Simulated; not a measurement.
Reactions of C$_{2}$H$_{9}$FGeOSi, SMILES `CO[Si](C)(F)[GeH3]`.

Program: an electronic-structure code. Geometries: PBE0-D4/def2-TZVP. ΔE: electronic, gas phase. CBS: MP2 limit from def2 TZ/QZ plus the TZ coupled-cluster correction, frozen cores. This one scheme is used for every species. DFT in def2-TZVPP. B3LYP here is the variant with VWN-RPA as its local correlation; programs differ in this. For Ge, Se outer-core shells are correlated without core-valence functions, which leaves a few kJ/mol of doubt a bond. Scalar relativity is left out up to krypton. Each species was taken in one conformer, which may not be the lowest.

```json
{"reaction": "`CO[Si](C)(F)[GeH3]` + `BO` → `B[O][GeH3]` + `CO[SiH](C)F`", "ωB97M-V (eV)": "-0.15", "B3LYP-D4 (eV)": "-0.13"}
{"reaction": "`CO[Si](C)(F)[GeH3]` + `O[SiH2][SiH2][SeH]` → `CO[Si](C)(F)[SeH]` + `O[SiH2][SiH2][GeH3]`", "ωB97M-V (eV)": "-0.14", "B3LYP-D4 (eV)": "-0.12"}
{"reaction": "`CO[Si](C)(F)[GeH3]` + `F[SiH2][AlH2]` → `F[SiH]([AlH2])[GeH3]` + `CO[SiH](C)F`", "ωB97M-V (eV)": "-0.11", "B3LYP-D4 (eV)": "-0.10"}
{"reaction": "`CO[Si](C)(F)[GeH3]` + `C=CN[SiH2]Cl` → `C=C[N]([GeH3])[SiH2]Cl` + `CO[SiH](C)F`", "ωB97M-V (eV)": "0.00", "B3LYP-D4 (eV)": "0.04"}
{"reaction": "`CO[Si](C)(F)[GeH3]` + `CO[SiH2]S` → `CO[SiH2][S][GeH3]` + `CO[SiH](C)F`", "ωB97M-V (eV)": "-0.48", "B3LYP-D4 (eV)": "-0.45"}
{"reaction": "`CO[Si](C)(F)[GeH3]` + H₂ → `CO[SiH](C)F` + GeH₄", "ωB97M-V (eV)": "-0.16", "B3LYP-D4 (eV)": "-0.11"}
{"reaction": "`CO[Si](C)(F)[GeH3]` + `[OH][GeH2][F]` → `[F][GeH2][O][GeH3]` + `CO[SiH](C)F`", "ωB97M-V (eV)": "-0.26", "B3LYP-D4 (eV)": "-0.24"}
{"reaction": "`CO[Si](C)(F)[GeH3]` + `C=C=CCO` → `C=C=C[CH2][GeH3]` + `CO[Si](C)(O)F`", "ωB97M-V (eV)": "-1.87", "B3LYP-D4 (eV)": "-1.81"}
{"reaction": "`CO[Si](C)(F)[GeH3]` + H₂ → `CO[SiH](C)[GeH3]` + H–F", "ωB97M-V (eV)": "1.46", "B3LYP-D4 (eV)": "1.45"}
{"reaction": "`CO[Si](C)(F)[GeH3]` → `CO[SiH](C)F` + `[GeH2]`", "ωB97M-V (eV)": "1.74", "B3LYP-D4 (eV)": "1.70"}
```

Give the CCSD(T)/CBS values in the same order. (An estimate is asked.)

The program gave: -0.14, -0.15, -0.11, -0.06, -0.48, -0.12, -0.26, -1.92, 1.40, 1.84 eV.

Largest T1 diagnostic: 0.014, for `BO`.

Wall times of runs on species here (2 to 15 atoms): PBE0-D4/def2-TZVPP single point (23 runs), 0.05 to 13 s each on 2 to 8 threads, plus one NVIDIA H100 GPU for 6 of the runs; PBE0-D4/def2-TZVP vibrational analysis (15 runs), 0.15 s to 4.8 min each on 2 to 8 threads, plus one NVIDIA H100 GPU for 2 of the runs. They ran on various AMD EPYC, Arm Neoverse and Intel Xeon processors (where recorded). Some hosts and some GPUs were shared, and the program was a development build.
